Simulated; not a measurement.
Results of a calculation; reference values are marked as such.
Q: Excited configurations of Es+: one electron is placed in a higher orbital outside [Rn] 5f11. The ground configuration is [Rn] 5f11 7s1. Code: a radial shooting solver on a logarithmic mesh with Libxc functionals. Model: non-relativistic Kohn-Sham, TPSS, spin-unpolarised, spherical densities, point nucleus; meta-GGA in the generalised Kohn-Sham scheme; relativity is left out, which matters for an element this heavy. Excitation = E - E(ground); binding = E(ion) - E, where the ion is the core of charge +2; n* = 2/sqrt(2 binding) in atomic units, and the quantum defect is n - n*.

| outer orbital | excitation (eV) | binding (eV) | n* | quantum defect | eigenvalue (eV) | <r> (bohr) |
|---|---|---|---|---|---|---|
| 6d | 0.293 | 9.707 | 2.368 | 3.632 | -5.976 | 2.992 |
| 6f | 6.523 | 3.477 | 3.956 | 2.044 | -2.465 | 8.744 |
| 7d | 5.384 | 4.616 | 3.434 | 3.566 | -3.450 | 7.692 |
| 7f | 7.657 | 2.343 | 4.820 | 2.180 | -1.765 | 14.95 |

Estimate the row for 7p.

A: excitation (eV) 2.461; binding (eV) 7.539; n* 2.687; quantum defect 4.313; eigenvalue (eV) -5.689; <r> (bohr) 5.223. The Delta-SCF ionisation energy is 10.000 eV (NIST Atomic Spectra Database: 12.2 eV, semi-empirical). Self-interaction in the functional shifts the binding energies and quantum defects, so they are the method's values and not measured ones. Relativity is left out here, which matters for elements this heavy. Spin polarisation and multiplet splitting are left out, so open shells lie too high by an amount that depends on their filling.

Beside tabulated values, note that spin-unpolarised runs miss the spin-polarisation part of the exchange energy of open shells.

Time and hardware: 7 timed runs behind this took 0.15 to 0.32 s of wall time each (median 0.17 s), on one thread (processor not recorded).
